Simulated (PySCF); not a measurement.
CH₂FNO₂Si, SMILES N#CO[Si@@H](O)F. Heavy atoms are numbered as in [N:1]#[C:2][O:3][Si@@H:4]([OH:5])[F:6]. Hydrogens are named by the atom that carries them.

Coordinates come from a B3LYP-D3(BJ)/def2-SVP optimisation. The structure was generated by enumeration; whether it is a known compound was not checked. Other conformers were not sampled.

Calculation: PySCF with B3LYP/def2-TZVP.

ESP charges are fitted to the potential on shells at 1.4 to 2.0 van der Waals radii. Atomic charges (e), one atom of each kind:

```json
[
 {"atom": "N1", "IAO": "-0.33", "meta-Löwdin": "-0.29", "Mulliken": "-0.09", "ESP fit": "-0.52"},
 {"atom": "C2", "IAO": "0.32", "meta-Löwdin": "0.29", "Mulliken": "0.06", "ESP fit": "0.51"},
 {"atom": "O3", "IAO": "-0.53", "meta-Löwdin": "-0.51", "Mulliken": "-0.29", "ESP fit": "-0.33"},
 {"atom": "Si4 (SiH)", "IAO": "1.61", "meta-Löwdin": "1.47", "Mulliken": "0.79", "ESP fit": "0.84"},
 {"atom": "O5 (OH)", "IAO": "-0.78", "meta-Löwdin": "-0.73", "Mulliken": "-0.50", "ESP fit": "-0.64"},
 {"atom": "F6", "IAO": "-0.52", "meta-Löwdin": "-0.49", "Mulliken": "-0.29", "ESP fit": "-0.28"},
 {"atom": "H on Si4", "IAO": "-0.15", "meta-Löwdin": "-0.11", "Mulliken": "-0.02", "ESP fit": "-0.04"},
 {"atom": "H on O5", "IAO": "0.39", "meta-Löwdin": "0.37", "Mulliken": "0.34", "ESP fit": "0.46"}
]
```

Computed Mayer and Wiberg (Löwdin basis) orders of the bonds:
```json
[
 {"bond": "N1–C2", "Mayer": "2.98", "Wiberg": "3.35"},
 {"bond": "C2–O3", "Mayer": "1.17", "Wiberg": "1.85"},
 {"bond": "O3–Si4", "Mayer": "0.95", "Wiberg": "1.29"},
 {"bond": "Si4–O5", "Mayer": "1.29", "Wiberg": "1.76"},
 {"bond": "Si4–F6", "Mayer": "1.13", "Wiberg": "1.73"}
]
```
